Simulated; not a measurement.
C₂H₈Si₂, SMILES `CC1[SiH2][SiH2]1`. Charge 0, multiplicity 1. Geometry: relaxed with PBE0-D4/def2-TZVP.

```xyz
12

C    -0.125    1.556    0.348
C     0.285    0.101    0.479
Si    0.914   -0.905   -1.010
Si   -0.944   -1.322    0.186
H    -0.736    1.720   -0.543
H    -0.716    1.884    1.209
H     0.746    2.212    0.268
H     0.898   -0.093    1.362
H     2.193   -1.638   -0.848
H     0.795   -0.232   -2.326
H    -2.264   -0.918   -0.358
H    -1.045   -2.365    1.235
```

What is the dipole moment at ωB97M-V/def2-TZVPP? (Best estimate.)

The program gave: 0.52 D, with components (0.15, 0.35, 0.35) D in this frame, pointing from negative to positive charge.

And with PBE, r2SCAN, B3LYP? (An estimate is asked.)

Computed: PBE 0.69 D, r2SCAN 0.69 D, B3LYP 0.56 D.

Give the Mulliken charges with ωB97M-V, PBE, B3LYP in def2-TZVPP. (Best estimate.)

The calculation gave: 
| atom | ωB97M-V | PBE | B3LYP |
| --- | --- | --- | --- |
| C1 | -0.29 | -0.25 | -0.24 |
| C2 | -0.30 | -0.15 | -0.22 |
| Si3 | 0.10 | 0.12 | 0.17 |
| Si4 | 0.10 | 0.12 | 0.17 |
| H5 | 0.09 | 0.08 | 0.08 |
| H6 | 0.11 | 0.09 | 0.09 |
| H7 | 0.11 | 0.09 | 0.09 |
| H8 | 0.13 | 0.10 | 0.10 |
| H9 | -0.02 | -0.05 | -0.06 |
| H10 | -0.01 | -0.04 | -0.05 |
| H11 | -0.01 | -0.04 | -0.05 |
| H12 | -0.02 | -0.05 | -0.06 |

B3LYP here is the variant with VWN-RPA as its local correlation; programs differ in this.

Wall times of runs on this molecule (12 atoms): PBE0-D4/def2-TZVPP single point, 3.6 s; wB97M-V/def2-TZVPP single point, 11 s; PBE0-D4/def2-TZVP relaxation, 29 s. They ran on 4 threads of AMD EPYC 7R43. The hosts were shared, and the program was a development build.
